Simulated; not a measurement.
No XXXV, 68 electrons, occupied as [Xe] 4f14 (the NIST ground configuration).

All-electron calculation, Dirac Kohn-Sham, BLYP, spin-unpolarised, spherical densities, finite nucleus; Fermi nuclear charge, rms radius 5.9 fm (estimated from 0.836 A^(1/3) + 0.57 fm). Program: a radial shooting solver on a logarithmic mesh with Libxc functionals.

Energy parts (eV):
| part | energy |
|---|---|
| total | -986113.95 |
| kinetic | 1292308.27 |
| electron-nucleus | -2548404.51 |
| Hartree | 284686.14 |
| exchange-correlation | -14703.85 |

Orbitals (lengths in bohr, moments of r in powers of bohr):
orbital  occ.  eigenvalue (eV)  <1/r>
1s1/2       2        -150561.9  149.4
2s1/2       2        -30161.06  38.80
2p1/2       2        -29277.18  38.92
2p3/2       4        -22788.58  25.72
3s1/2       2        -8634.288  13.93
3p1/2       2        -8219.070  13.87
3p3/2       4        -6679.609  10.36
3d3/2       4        -6028.802  10.26
3d5/2       6        -5737.248  9.641
4s1/2       2        -3065.516  6.017
4p1/2       2        -2869.930  5.920
4p3/2       4        -2440.428  4.721
4d3/2       4        -2132.746  4.559
4d5/2       6        -2056.394  4.341
4f5/2       6        -1653.065  4.126
4f7/2       8        -1631.078  4.045
5s1/2       2        -1425.359  2.930
5p1/2       2        -1338.657  2.847
5p3/2       4        -1201.000  2.422

The highest occupied level is 5p3/2 at -1201.0 eV. Summed over all electrons, <r^2> = 6.163 bohr^2, which gives a Langevin (diamagnetic) susceptibility term of -4.88 x 10^-6 cm^3/mol. For comparison, the ionisation energy in NIST's Atomic Spectra Database is 1220 eV (theoretical). In exact Kohn-Sham theory the highest level is minus the ionisation energy, but local and semilocal functionals leave it too shallow, through self-interaction and a potential that decays too fast; potentials with the right tail come closer. The density falls to 0.001 e/bohr^3 at r = 1.31 bohr. The electron density at the nucleus is 1.45e+07 e/bohr^3.

Time and hardware: the calculation behind this took 0.13 s of wall time on one thread (processor not recorded).
